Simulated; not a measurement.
Og, configuration [Rn] 5f14 6d10 7s2 7p5.5 6f0.5 (fractional occupations, a model configuration).

Calculated with a radial shooting solver on a logarithmic mesh with Libxc functionals: scalar-relativistic Kohn-Sham, PBE, spin-unpolarised, spherical densities, finite nucleus; Fermi nuclear charge, rms radius 6.14 fm (estimated from 0.836 A^(1/3) + 0.57 fm).

Energy parts (hartree):
| part | energy |
|---|---|
| total | -54156.9959 |
| kinetic | 75574.3112 |
| electron-nucleus | -147788.6375 |
| Hartree | 18813.4589 |
| exchange-correlation | -756.1284 |

Orbitals (lengths in bohr, moments of r in powers of bohr):
orbital  occ.  eigenvalue (hartree)      <r^2>
1s          2             -8183.940  0.0001153
2s          2             -1713.641   0.001664
2p          6             -1232.632   0.001858
3s          2             -465.8605    0.01098
3p          6             -338.5298    0.01390
3d         10             -269.9020    0.01202
4s          2             -137.3253    0.04896
4p          6             -96.23748    0.06463
4d         10             -70.20237    0.06998
4f         14             -47.15270    0.06240
5s          2             -38.09312     0.1851
5p          6             -24.22489     0.2563
5d         10             -14.53375     0.3238
6s          2              -8.28281     0.7162
5f         14              -5.82770     0.4301
6p          6              -4.24951      1.115
6d         10              -1.46015      1.906
7s          2              -1.15082      3.557
7p        5.5              -0.37753      7.777
6f        0.5              -0.01040      771.9

The highest occupied level is 6f at -0.283 eV. Summed over all electrons, <r^2> = 476.5 bohr^2, which gives a Langevin (diamagnetic) susceptibility term of -377 x 10^-6 cm^3/mol. The density falls to 0.001 e/bohr^3 at r = 4.62 bohr. The electron density at the nucleus is 7.185e+07 e/bohr^3 (large components only).

Cost: the run behind this needed 0.53 s of wall time on one thread (processor not recorded).
